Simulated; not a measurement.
Results at the PBE0-D4/def2-TZVP geometry: HOMO–LUMO gap (ωB97M-V/def2-TZVPP) 9.23 eV; size of the dipole moment (PBE/def2-TZVPP) 1.78 D; LUMO energy (ωB97M-V/def2-TZVPP) -0.43 eV.

Each molecule was computed in one conformer, which needn't be the lowest.

Q: Which molecule gave them?
A. `FC1O[SiH2]1`
B. `C=[C]([GaH2])[GaH][F]`
C. `[SiH3]B([SiH3])C=S`
D. `O[SiH]1C[CH2][AlH]1`

A: B. The others give `O[SiH]1C[CH2][AlH]1`: 8.42, 1.03, -0.10; `[SiH3]B([SiH3])C=S`: 8.12, 1.79, -1.00; `FC1O[SiH2]1`: 10.77, 2.26, 0.87.

Wall-clock times of runs on species here: PBE0-D4/def2-TZVP vibrational analysis (3 runs), 59 s to 3.5 min each. They ran on 2 to 4 threads of AMD EPYC 7R13 or Arm Neoverse V1 (where recorded), plus one NVIDIA H100 GPU for one of the runs. Some shared hosts and GPUs; development build.
